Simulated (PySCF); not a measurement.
Job file and geometry (Å, from GFN2-xTB) of an NMR shielding run on SMILES C=C([CH2][GeH3])O[SiH2][SiH3], C3H12GeOSi2, GIAO PBE0/pcSseg-1 NMR shielding, non-relativistic, gas phase (PySCF); density fitting, a coarse starting grid and PySCF grid level 2 are the driver's defaults:

```
$ OMP_NUM_THREADS=1 python probes_run.py task.json out

{"job": {"kind": "nmr", "xc": "PBE0", "basis": "pcSseg-1"}, "charge": 0, "multiplicity": 1}
C     -0.477919     0.539381    -2.443275
C     -0.461041     0.633484    -1.119913
C     -1.616859     1.113640    -0.308938
Ge    -2.549612    -0.416742     0.530948
O      0.634107     0.220894    -0.436229
Si     1.334195     0.676607     0.959716
Si     3.189844    -0.670667     0.980689
H     -1.338650     0.838034    -3.011375
H      0.372950     0.166458    -2.984183
H     -1.269410     1.799815     0.464373
H     -2.320345     1.644220    -0.949934
H     -3.095005    -1.322951    -0.525628
H     -3.693844     0.069092     1.369151
H     -1.658953    -1.231716     1.409777
H      0.405048     0.515827     2.095573
H      1.570473     2.131216     0.906872
H      2.925530    -2.099567     0.784081
H      3.841004    -0.540790     2.288116
H      4.198682    -0.298583    -0.017284
```

Q: What does the program print?

A: 
```
coarse grid: 70624 points
cycle   1  E = -2851.6088355871  dE = -4.861e-02  |g| = 1.062e+00  |ddm| = 3.975e+00
cycle   2  E = -2851.4998628346  dE =  1.090e-01  |g| = 1.268e+00  |ddm| = 1.576e+00
cycle   3  E = -2851.7252956629  dE = -2.254e-01  |g| = 1.987e-01  |ddm| = 1.149e+00
cycle   4  E = -2851.7313564612  dE = -6.061e-03  |g| = 7.287e-02  |ddm| = 1.845e-01
cycle   5  E = -2851.7321503675  dE = -7.939e-04  |g| = 1.607e-02  |ddm| = 6.590e-02
cycle   6  E = -2851.7322095001  dE = -5.913e-05  |g| = 6.207e-03  |ddm| = 1.868e-02
cycle   7  E = -2851.7322180212  dE = -8.521e-06  |g| = 8.100e-04  |ddm| = 5.379e-03
final grid: 146192 points
cycle   8  E = -2851.7322332742  dE =  2.600e-08  |g| = 1.034e-03  |ddm| = 2.688e-03
cycle   9  E = -2851.7322329881  dE =  2.861e-07  |g| = 1.498e-03  |ddm| = 2.348e-03
cycle  10  E = -2851.7322335563  dE = -5.682e-07  |g| = 1.761e-04  |ddm| = 1.358e-03
cycle  11  E = -2851.7322335645  dE = -8.150e-09  |g| = 3.553e-05  |ddm| = 1.901e-04
cycle  12  E = -2851.7322335647  dE = -2.346e-10  |g| = 7.515e-06  |ddm| = 3.239e-05
converged SCF energy = -2851.7322335647

GIAO shielding tensors (ppm)
atom      isotropic    diamagn.    paramagn.     s11        s22        s33       span
  0 C       90.054     254.613    -164.559     -4.953    125.491    149.622    154.575
  1 C       22.767     252.015    -229.248    -92.754     58.790    102.265    195.019
  2 C      168.333     253.493     -85.161    153.987    158.963    192.048     38.061
  3 Ge    1551.168    2755.639   -1204.471   1451.992   1520.209   1681.303    229.311
  4 O      240.222     402.801    -162.580    139.118    271.487    310.060    170.942
  5 Si     382.627     881.989    -499.362    313.851    363.178    470.852    157.001
  6 Si     468.443     880.256    -411.812    448.738    473.419    483.172     34.434
  7 H       27.403      31.313      -3.909     24.718     25.406     32.086      7.368
  8 H       27.263      32.142      -4.879     24.230     24.996     32.563      8.333
  9 H       29.798      32.065      -2.267     25.952     28.742     34.701      8.749
 10 H       29.594      30.960      -1.366     24.961     28.007     35.814     10.853
 11 H       28.234      29.482      -1.249     21.878     23.127     39.696     17.818
 12 H       27.982      28.978      -0.996     21.416     22.297     40.232     18.816
 13 H       27.929      30.377      -2.448     20.595     24.735     38.457     17.861
 14 H       26.144      31.506      -5.362     21.936     27.407     29.087      7.151
 15 H       26.309      30.067      -3.758     22.854     25.053     31.019      8.164
 16 H       28.086      29.599      -1.513     24.711     26.477     33.071      8.360
 17 H       28.552      28.277       0.274     25.262     25.969     34.424      9.161
 18 H       28.116      28.902      -0.786     24.799     25.927     33.621      8.822
```

Relativistic effects, spin–orbit coupling among them, are left out; they matter for Ge and for the light atoms bonded to it.

Size and cost of the density-fitted run: 217 basis functions, 56 s wall time on 1 thread of an Arm Neoverse V1, shared host; peak memory 0.98 GiB.
